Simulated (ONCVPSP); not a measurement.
LDA (Perdew-Wang 92) ONCV dataset for Fr, scalar-relativistic all-electron reference.

ONCVPSP 4.0.1 was run on this input:

```
# ATOM AND REFERENCE CONFIGURATION
# atsym  z   nc   nv     iexc    psfile
  Fr 87.00   13    3  -001012      upf
#
#   n    l    f
    1    0    2.00
    2    0    2.00
    2    1    6.00
    3    0    2.00
    3    1    6.00
    3    2   10.00
    4    0    2.00
    4    1    6.00
    4    2   10.00
    4    3   14.00
    5    0    2.00
    5    1    6.00
    5    2   10.00
    6    0    2.00
    6    1    6.00
    7    0    1.00
#
# PSEUDOPOTENTIAL AND OPTIMIZATION
# lmax
    2
#
#   l,   rc,      ep,       ncon, nbas, qcut
    0    3.10    0.00    4    8    4.80
    1    3.75    0.00    3    6    4.20
    2    3.15    0.10    4    8    3.30
#
# LOCAL POTENTIAL
# lloc, lpopt,  rc(5),   dvloc0
    4    3    2.95    6.00
#
# VANDERBILT-KLEINMAN-BYLANDER PROJECTORs
# l, nproj, debl
    0    2    2.70
    1    2    0.80
    2    2    1.40
#
# MODEL CORE CHARGE
# icmod, fcfact, rcfact
    3    2.25    1.05
#
# LOG DERIVATIVE ANALYSIS
# epsh1, epsh2, depsh
   -3.00    5.00    0.02
#
# OUTPUT GRID
# rlmax, drl
    6.00    0.01
#
# TEST CONFIGURATIONS
# ncnf
    4
# nvcnf
#   n    l    f
    3
    6    0    2.00
    6    1    6.00
    7    0    0.00
#
    3
    6    0    2.00
    6    1    6.00
    7    0    0.50
#
    4
    6    0    2.00
    6    1    6.00
    7    0    0.00
    7    1    1.00
#
    3
    6    0    2.00
    6    1    5.00
    7    0    1.00
#
```

Command:

```bash
oncvpsp.x < Fr.dat > Fr.out
```

The program printed (shortened: citation, most of the input echo, consistency checks and plot data are left out):

```
ONCVPSP  (Optimized Norm-Conservinng Vanderbilt PSeudopotential)
scalar-relativistic version 4.0.1

#   n    l    f        energy (Ha)
    1    0    2.00    -3.7242920E+03
    2    0    2.00    -6.8135802E+02
    2    1    6.00    -5.7592486E+02
    3    0    2.00    -1.6805730E+02
    3    1    6.00    -1.3836075E+02
    3    2   10.00    -1.1039120E+02
    4    0    2.00    -4.0627987E+01
    4    1    6.00    -3.0910567E+01
    4    2   10.00    -2.0401373E+01
    4    3   14.00    -8.9849141E+00
    5    0    2.00    -8.1556516E+00
    5    1    6.00    -5.2759525E+00
    5    2   10.00    -2.1205167E+00
    6    0    2.00    -1.0546508E+00
    6    1    6.00    -4.5346187E-01
    7    0    1.00    -8.5764143E-02

Reference configufation results
  iterations    24
  all-electron total energy (Ha)   -2.42460945D+04

Begin loop to  construct optimized pseudo wave functions
and semi-local pseudopoentials for all angular momenta

Calculating optimized projector #   1

 for l=   0

    Fraction of norm inside rc  0.975802
    Optimizing pswf for qcut=   4.80 a_B^-1,  ecut=  11.54 Ha
    Residual kinetic energy error=  1.43D-08 Ha

    Energy error per electron        Cutoff
         Ha          eV             Ha
         0.01000     0.27211        3.83
         0.00100     0.02721        6.11
         0.00010     0.00272        7.62
         0.00001     0.00027        8.77

Calculating optimized projector #   2

 for l=   0

    Fraction of norm inside rc  0.082604
    Optimizing pswf for qcut=   4.80 a_B^-1,  ecut=  11.54 Ha
    Residual kinetic energy error=  2.45D-08 Ha

    Energy error per electron        Cutoff
         Ha          eV             Ha
         0.01000     0.27211        1.53
         0.00100     0.02721        5.27
         0.00010     0.00272        7.25
         0.00001     0.00027        8.71

   Wellstate for l =  1  n =  8
     eigenvalue =   0.3465
     asymptotic potential =   0.8465
     half-point radius =  9.3657

Calculating optimized projector #   1

 for l=   1

    Fraction of norm inside rc  0.950880
    Optimizing pswf for qcut=   4.20 a_B^-1,  ecut=   8.82 Ha
    Residual kinetic energy error=  3.84D-09 Ha

    Energy error per electron        Cutoff
         Ha          eV             Ha
         0.01000     0.27211        2.40
         0.00100     0.02721        3.34
         0.00010     0.00272        4.10
         0.00001     0.00027        4.88

Calculating optimized projector #   2

 for l=   1

    Fraction of norm inside rc  0.177323
    Optimizing pswf for qcut=   4.20 a_B^-1,  ecut=   8.82 Ha
    Residual kinetic energy error=  1.26D-08 Ha

    Energy error per electron        Cutoff
         Ha          eV             Ha
         0.01000     0.27211        2.12
         0.00100     0.02721        2.98
         0.00010     0.00272        3.83
         0.00001     0.00027        5.47

WARNING wellstate: moderately localized bound state found for n= 6 l=  2
WARNING scattering state with energy  0.05000000
WARNING will be used for the first projector

   Wellstate for l =  2  n =  6
     eigenvalue =   0.0500
     asymptotic potential =   0.5500
     half-point radius =  6.4658

   Wellstate for l =  2  n =  8
     eigenvalue =   1.4500
     asymptotic potential =   1.9500
     half-point radius =  5.6052

Calculating optimized projector #   1

 for l=   2

    Fraction of norm inside rc  0.390649
    Optimizing pswf for qcut=   3.30 a_B^-1,  ecut=   5.44 Ha
    Residual kinetic energy error=  4.91D-06 Ha

    Energy error per electron        Cutoff
         Ha          eV             Ha
         0.01000     0.27211        1.89
         0.00100     0.02721        2.79
         0.00010     0.00272        3.58
         0.00001     0.00027        4.33

Calculating optimized projector #   2

 for l=   2

    Fraction of norm inside rc  0.193763
    Optimizing pswf for qcut=   3.30 a_B^-1,  ecut=   5.44 Ha
    Residual kinetic energy error=  6.54D-05 Ha

    Energy error per electron        Cutoff
         Ha          eV             Ha
         0.01000     0.27211        3.20
         0.00100     0.02721        3.87
         0.00010     0.00272        4.93
         0.00001     0.00027       17.78

Construct Vanderbilt / Kleinmman-Bylander projectors

B matrix Hermiticity error, ll=   0
   1   2    5.4618E-05

  Orthonormal projector coefficients -4.9968E+00 -1.6043E+00

B matrix Hermiticity error, ll=   1
   1   2   -4.2026E-05

  Orthonormal projector coefficients -4.7019E+00 -1.5751E+00

B matrix Hermiticity error, ll=   2
   1   2   -6.3320E-05

  Orthonormal projector coefficients -3.9104E+00 -1.3470E+00

Model core correction analysis
  based on d2Exc/dn_idn_j

d2excae - all-electron derivatives

   -1.990425D-02   -1.595260D-02   -1.432074D-03
   -1.595254D-02   -1.766456D-02   -3.988453D-03
   -1.431927D-03   -3.986181D-03   -2.786200D-02

d2excps - pseudofunction derivatives with no core correction

   -3.468280D-02   -2.304900D-02   -2.468114D-03
   -2.305034D-02   -2.137081D-02   -4.455564D-03
   -2.468310D-03   -4.453321D-03   -2.794407D-02

rms 2nd derivative error    6.105281E-03

rmatch, rhocmatch    1.5369    1.7001

Teter function model core charge with specified parameters

d2excps - pseudofunction derivatives with core correction

   -2.905990D-02   -2.097534D-02   -2.060696D-03
   -2.097578D-02   -2.043639D-02   -4.313433D-03
   -2.060638D-03   -4.311177D-03   -2.791364D-02

rms 2nd derivative error    3.985726E-03

Pseudoatom total energy  -19.700716

Diagnostic tests using Vanderbilt-Kleinman-Bylander pseudopotentials
  1 or more projectors used as specified by nproj input data

   l    rcore       rmatch      e in        delta e   norm test  slope test

   0   3.1131081   3.2076288  -1.0546508   0.0000002   1.0001317   1.0001252
   0   3.1131081   3.2076288  -0.0857641   0.0000003   1.0000100   1.0000080

   1   3.7698979   3.8843601  -0.4534619  -0.0000002   1.0000660   1.0000650
   1   3.7698979   3.8843601   0.3465381   0.0000051   1.0000532   1.0000532

   2   3.1505775   3.2462358   0.0500000   0.0000006   1.0000390   1.0000390
   2   3.1505775   3.2462358   1.4500000   0.0000105   1.0001428   1.0001428

 Testing for bound ghosts
   n   l    E NL Schr. Eq   E Basis Diag.   E Cutoff

   1   0       -1.054651       -1.054615     27.37
   2   0       -0.085764       -0.074770     27.37

   2   1       -0.453462       -0.452767     11.02

   3   2       -0.011452        0.005406     34.57

 Testing for highly-localized positive-energy ghosts
       l    <radius>/rc     E Basis Diag.   E Cutoff

Test configuration 0

   n   l     f        eae           eps        diff
   1   0  2.0000-3724.29197302
   2   0  2.0000 -681.35802131
   2   1  6.0000 -575.92486358
   3   0  2.0000 -168.05729585
   3   1  6.0000 -138.36074999
   3   2 10.0000 -110.39120334
   4   0  2.0000  -40.62798694
   4   1  6.0000  -30.91056673
   4   2 10.0000  -20.40137329
   4   3 14.0000   -8.98491407
   5   0  2.0000   -8.15565158
   5   1  6.0000   -5.27595250
   5   2 10.0000   -2.12051675
   6   0  2.0000   -1.05465078   -1.05465059    1.88D-07
   6   1  6.0000   -0.45346187   -0.45346208   -2.12D-07
   7   0  1.0000   -0.08576414   -0.08576388    2.67D-07

    Total energies and differences
      AE_ref= -2.42460945D+04  AE_tst= -2.42460945D+04  dif=  0.00D+00
      PS_ref= -1.97007160D+01  PS_tst= -1.97007160D+01  dif= -8.22D-11
      PSP excitation error=  8.22D-11

Test configuration 1

   n   l     f        eae           eps        diff
   1   0  2.0000-3724.48983433
   2   0  2.0000 -681.55584938
   2   1  6.0000 -576.12267043
   3   0  2.0000 -168.25515173
   3   1  6.0000 -138.55860141
   3   2 10.0000 -110.58905652
   4   0  2.0000  -40.82581375
   4   1  6.0000  -31.10838348
   4   2 10.0000  -20.59918182
   4   3 14.0000   -9.18271892
   5   0  2.0000   -8.35327223
   5   1  6.0000   -5.47349033
   5   2 10.0000   -2.31788009
   6   0  2.0000   -1.25127437   -1.25136352   -8.91D-05
   6   1  6.0000   -0.64705608   -0.64699733    5.87D-05

    Total energies and differences
      AE_ref= -2.42460945D+04  AE_tst= -2.42459405D+04  dif=  1.54D-01
      PS_ref= -1.97007160D+01  PS_tst= -1.95467183D+01  dif=  1.54D-01
      PSP excitation error= -9.02D-06

Test configuration 2

   n   l     f        eae           eps        diff
   1   0  2.0000-3724.38524959
   2   0  2.0000 -681.45128609
   2   1  6.0000 -576.01812024
   3   0  2.0000 -168.15057185
   3   1  6.0000 -138.45402431
   3   2 10.0000 -110.48447826
   4   0  2.0000  -40.72125270
   4   1  6.0000  -31.00382879
   4   2 10.0000  -20.49463231
   4   3 14.0000   -9.07817176
   5   0  2.0000   -8.24884117
   5   1  6.0000   -5.36911110
   5   2 10.0000   -2.21360942
   6   0  2.0000   -1.14747195   -1.14751099   -3.90D-05
   6   1  6.0000   -0.54515414   -0.54513522    1.89D-05
   7   0  0.5000   -0.15403059   -0.15403313   -2.54D-06

    Total energies and differences
      AE_ref= -2.42460945D+04  AE_tst= -2.42460347D+04  dif=  5.98D-02
      PS_ref= -1.97007160D+01  PS_tst= -1.96409576D+01  dif=  5.98D-02
      PSP excitation error= -2.96D-06

Test configuration 3

   n   l     f        eae           eps        diff
   1   0  2.0000-3724.34718896
   2   0  2.0000 -681.41327317
   2   1  6.0000 -575.98008872
   3   0  2.0000 -168.11261595
   3   1  6.0000 -138.41606573
   3   2 10.0000 -110.44651986
   4   0  2.0000  -40.68331551
   4   1  6.0000  -30.96589023
   4   2 10.0000  -20.45669330
   4   3 14.0000   -9.04023436
   5   0  2.0000   -8.21088678
   5   1  6.0000   -5.33114066
   5   2 10.0000   -2.17561418
   6   0  2.0000   -1.10948568   -1.10951060   -2.49D-05
   6   1  6.0000   -0.50635930   -0.50627755    8.17D-05
   7   1  1.0000   -0.04778555   -0.04778588   -3.31D-07

    Total energies and differences
      AE_ref= -2.42460945D+04  AE_tst= -2.42460310D+04  dif=  6.35D-02
      PS_ref= -1.97007160D+01  PS_tst= -1.96372117D+01  dif=  6.35D-02
      PSP excitation error=  7.50D-06

Test configuration 4

   n   l     f        eae           eps        diff
   1   0  2.0000-3724.65543292
   2   0  2.0000 -681.71970065
   2   1  6.0000 -576.28670453
   3   0  2.0000 -168.41809506
   3   1  6.0000 -138.72155575
   3   2 10.0000 -110.75199993
   4   0  2.0000  -40.98805406
   4   1  6.0000  -31.27053986
   4   2 10.0000  -20.76124580
   4   3 14.0000   -9.34469956
   5   0  2.0000   -8.51338480
   5   1  6.0000   -5.63291876
   5   2 10.0000   -2.47507665
   6   0  2.0000   -1.38797272   -1.39089493   -2.92D-03
   6   1  5.0000   -0.76321682   -0.76517354   -1.96D-03
   7   0  1.0000   -0.28271396   -0.28274698   -3.30D-05

    Total energies and differences
      AE_ref= -2.42460945D+04  AE_tst= -2.42454901D+04  dif=  6.04D-01
      PS_ref= -1.97007160D+01  PS_tst= -1.90950995D+01  dif=  6.06D-01
      PSP excitation error= -1.24D-03
```

The run took about 6.8 s on one core of a shared server CPU.
